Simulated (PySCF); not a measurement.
C2H5FO2Si, SMILES C[Si@H](F)C(=O)O. Heavy atoms are numbered as in [CH3:1][Si@H:2]([F:3])[C:4](=[O:5])[OH:6]. Hydrogens are named by the atom that carries them.

Coordinates come from a B3LYP-D3(BJ)/def2-SVP optimisation. The structure was generated by enumeration; whether it is a known compound was not checked. One conformer was computed; it need not be the lowest.

All values below come from CAM-B3LYP/def2-TZVP run with PySCF.

ESP charges are fitted to the potential on shells at 1.4 to 2.0 van der Waals radii. Atomic charges (e), one atom of each kind:

```tsv
atom	meta-Löwdin	IAO	ESP fit
C1 (CH3)	-0.61	-0.75	-0.67
Si2 (SiH)	1.07	1.24	0.75
F3	-0.51	-0.54	-0.32
C4	0.30	0.27	0.47
O5	-0.46	-0.47	-0.51
O6 (OH)	-0.45	-0.48	-0.58
H on C1	0.14	0.16	0.18
H on Si2	-0.11	-0.15	-0.14
H on O6	0.35	0.37	0.45
```

Computed Mayer and Wiberg (Löwdin basis) orders of the bonds:
| bond | Mayer | Wiberg |
|---|---|---|
| C1–Si2 | 1.01 | 1.22 |
| Si2–F3 | 1.08 | 1.67 |
| Si2–C4 | 0.87 | 0.96 |
| C4–O5 | 1.97 | 2.70 |
| C4–O6 | 1.20 | 1.84 |
